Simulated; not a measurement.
Spin states of [ZnH]+ ([ZnH+]). Each multiplicity (1, 3) was relaxed separately, from its own PBE0/def2-TZVP geometry; that of the singlet:

```xyz
2

Zn     0.5298     0.1242    -0.5410
H     -0.5298    -0.1242     0.5410
```

Charge 1. Energies are electronic, without zero-point terms. Only these multiplicities were tried. The multiplicity alone is fixed; the spatial state is the one that the search reached.

Results with frozen-core CCSD(T)/def2-TZVP (unrestricted):

```
state    ΔE (kcal/mol)  <S²> of the reference  point group                                                           bonding                                                        Hessian
-------  -------------  ---------------------  -----------  ----------------------------------------------------------------  -------------------------------------------------------------
singlet            0.0                   0.00          C∞v                                                        same bonds                                                        minimum
triplet           51.9                   2.00          C∞v  separated Zn + H (closest contact Zn···H 3.6 Å, total charge +1)  shallow minimum of a very loose contact (lowest mode 98 cm⁻¹)
```

- singlet: Distances (Å): Zn1–H2 1.539.
- triplet: Shortest distance (Å): Zn1···H2 3.63.

Frozen core orbitals: 5, fewer than the noble-gas cores hold.
triplet: Which piece holds the charge and spin is not read from the run.
triplet: Distances between the pieces and their soft modes are only loosely converged.
